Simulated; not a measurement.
The same group exchange along the group Mg, Zn, Cd.

Computed with an electronic-structure code on PBE0-D4/def2-TZVP structures; ΔE is electronic, products minus reactants. CCSD(T)/CBS adds triple-zeta CCSD(T) − MP2 to the extrapolated MP2 energy (def2 sets, frozen cores). This one scheme is used for every species. DFT in def2-TZVPP. Elements past krypton have def2 core potentials. For Cd, Mg outer-core shells are correlated without core-valence functions, which leaves a few kJ/mol of doubt a bond. Scalar relativity is left out up to krypton. One conformer a species, not always the lowest.

| reaction | CCSD(T)/CBS(def2) (kJ/mol) |
| --- | --- |
| `C[S][Mg][NH2]` + `O=CF` → `C[S][Mg][F]` + `NC=O` | ? |
| `C[S][Zn][NH2]` + `O=CF` → `C[S][Zn][F]` + `NC=O` | -91 |
| `C[S][Cd][NH2]` + `O=CF` → `C[S][Cd][F]` + `NC=O` | -83 |

(1) Fill in the missing values. (Estimate.)

Largest T1 diagnostic: 0.016, for `NC=O`.

Answers

(1) Computed: `C[S][Mg][NH2]` + `O=CF` → `C[S][Mg][F]` + `NC=O`: -153.1 kJ/mol.

Wall-clock times of runs on species here: PBE0-D4/def2-TZVP vibrational analysis (8 runs), 5.5 s to 2.2 min each. They ran on 2 to 4 threads of various AMD EPYC and Arm Neoverse processors (where recorded). Some shared hosts; development build.
